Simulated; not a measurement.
Pa III, 89 electrons, occupied as [Rn] 5f2 6d1 (the NIST ground configuration). All-electron calculation, Dirac Kohn-Sham, OLYP, spin-unpolarised, spherical densities, point nucleus; open shells are shared between the two j in proportion to 2j + 1. Program: a radial shooting solver on a logarithmic mesh with Libxc functionals.

Unscreened Slater integrals over Kohn-Sham orbitals (eV). Large and small components are both included.

F0(6d5/2,6d5/2): 8.5291
F2(6d5/2,6d5/2): 4.5091
F4(6d5/2,6d5/2): 2.9975
F0(6d5/2,6d3/2): 8.7039
F2(6d5/2,6d3/2): 4.5974
G2(6d5/2,6d3/2): 4.5884
G4(6d5/2,6d3/2): 3.0525
F0(6d5/2,5f7/2): 10.326
F2(6d5/2,5f7/2): 3.7485
F4(6d5/2,5f7/2): 2.0988
G1(6d5/2,5f7/2): 2.6411
G3(6d5/2,5f7/2): 1.8885
G5(6d5/2,5f7/2): 1.3983
F0(6d5/2,5f5/2): 10.378
F2(6d5/2,5f5/2): 3.6857
F4(6d5/2,5f5/2): 2.0423
G1(6d5/2,5f5/2): 2.4854
G3(6d5/2,5f5/2): 1.7993
G5(6d5/2,5f5/2): 1.3380
F0(6d3/2,6d3/2): 8.8924
F2(6d3/2,6d3/2): 4.7065
F0(6d3/2,5f7/2): 10.681
F2(6d3/2,5f7/2): 4.0109
G3(6d3/2,5f7/2): 2.0966
G5(6d3/2,5f7/2): 1.5467
F0(6d3/2,5f5/2): 10.739
F2(6d3/2,5f5/2): 3.9496
G1(6d3/2,5f5/2): 2.8051
G3(6d3/2,5f5/2): 2.0046
F0(5f7/2,5f7/2): 16.094
F2(5f7/2,5f7/2): 7.8210
F4(5f7/2,5f7/2): 5.0275
F6(5f7/2,5f7/2): 3.6605
F0(5f7/2,5f5/2): 16.311
F2(5f7/2,5f5/2): 7.9338
F4(5f7/2,5f5/2): 5.1031
G2(5f7/2,5f5/2): 7.9264
G4(5f7/2,5f5/2): 5.0994
G6(5f7/2,5f5/2): 3.7142
F0(5f5/2,5f5/2): 16.535
F2(5f5/2,5f5/2): 8.0562
F4(5f5/2,5f5/2): 5.1863

Cost: the run behind this took 0.19 s of wall time on one thread (processor not recorded).
